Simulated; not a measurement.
Values are calculated unless marked as measured or tabulated.
In26+, 23 electrons, occupied as [Ar] 3d5 (the NIST ground configuration). Level of theory: Dirac Kohn-Sham, exchange-only PBE, spin-unpolarised, spherical densities, finite nucleus; open shells are shared between the two j in proportion to 2j + 1; Fermi nuclear charge, rms radius 4.6156 fm (a radial shooting solver on a logarithmic mesh with Libxc functionals).

Unscreened Slater integrals over Kohn-Sham orbitals (cm^-1). Large and small components are both included.

| integral | value |
|---|---|
| F0(3d5/2,3d5/2) | 675830 |
| F2(3d5/2,3d5/2) | 345090 |
| F4(3d5/2,3d5/2) | 222180 |
| F0(3d5/2,3d3/2) | 679060 |
| F2(3d5/2,3d3/2) | 346170 |
| G2(3d5/2,3d3/2) | 343830 |
| G4(3d5/2,3d3/2) | 221330 |
| F0(3d5/2,3p3/2) | 630840 |
| F2(3d5/2,3p3/2) | 304450 |
| G1(3d5/2,3p3/2) | 332520 |
| G3(3d5/2,3p3/2) | 219640 |
| F0(3d5/2,3p1/2) | 641250 |
| G3(3d5/2,3p1/2) | 227490 |
| F0(3d3/2,3d3/2) | 682360 |
| F2(3d3/2,3d3/2) | 347330 |
| F0(3d3/2,3p3/2) | 633360 |
| F2(3d3/2,3p3/2) | 304190 |
| G1(3d3/2,3p3/2) | 330370 |
| G3(3d3/2,3p3/2) | 218220 |
| F0(3d3/2,3p1/2) | 643920 |
| G1(3d3/2,3p1/2) | 347120 |
| F0(3p3/2,3p3/2) | 603960 |
| F2(3p3/2,3p3/2) | 304220 |
| F0(3p3/2,3p1/2) | 612510 |
| G2(3p3/2,3p1/2) | 306330 |
| F0(3p1/2,3p1/2) | 621570 |

Time and hardware: the calculation behind this took 0.06 s of wall time on one thread (processor not recorded).
